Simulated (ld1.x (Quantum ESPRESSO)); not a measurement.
## cadmium (Cd): RRKJ pseudisation with LDA (PZ), fully relativistic reference atom.

- Element: Cd (Z = 48)
- Generator: ld1.x (Quantum ESPRESSO) 7.5
- Type: norm-conserving RRKJ (Kleinman–Bylander form)
- Functional: LDA (PZ)
- Relativity: fully relativistic
- Frozen core: [Ar] 3d10
- Valence charge: 20
- Reference configuration: 4s2 4p6 4d10 5s2 5p0
- Partial waves: 4s (bound): rc 1.20 bohr; 4p (bound): rc 1.35 bohr; 4d (bound): rc 1.40 bohr; 4f channel at 0.05 Ry: rc 1.10 bohr
- Local potential: all-electron potential smoothed inside 1.20 bohr (lloc = -2)
- Core correction: Bessel-smoothed model core, default radius (core density twice the valence density)

Open shells are filled in proportion to 2j + 1 (rel_dist='average').

Occupied shells without a wave of their own: 5s. They enter only through the test configuration that unscreens the potential, and ld1.x also counts them in the model core charge.

All-electron outer shells of the reference configuration (LDA (PZ), scalar-relativistic, ld1.x):

```json
{"shell": "3p", "level (eV)": "-600.95", "outermost node (bohr)": "0.14", "outermost maximum (bohr)": "0.32"}
{"shell": "3d", "level (eV)": "-394.01", "outermost node (bohr)": "–", "outermost maximum (bohr)": "0.27"}
{"shell": "4s", "level (eV)": "-105.84", "outermost node (bohr)": "0.43", "outermost maximum (bohr)": "0.79"}
{"shell": "4p", "level (eV)": "-66.99", "outermost node (bohr)": "0.43", "outermost maximum (bohr)": "0.84"}
{"shell": "4d", "level (eV)": "-11.90", "outermost node (bohr)": "0.42", "outermost maximum (bohr)": "0.98"}
{"shell": "5s", "level (eV)": "-5.96", "outermost node (bohr)": "1.07", "outermost maximum (bohr)": "2.32"}
{"shell": "5p", "level (eV)": "-1.33", "outermost node (bohr)": "1.20", "outermost maximum (bohr)": "3.25"}
```

(1) Is a potential produced?

## Answers

(1) No. ld1.x (Quantum ESPRESSO) 7.5 stopped with "run_pseudo: Errors in PS-KS equation": the pseudo-atom solver did not find the valence states with the expected number of nodes, which is the usual sign of a ghost state. Before that it printed "Warning: n=2, l=0 expected 1 nodes, found 2".

Cost: the run behind this lasted 0.57 s of wall time on one thread (processor not recorded).
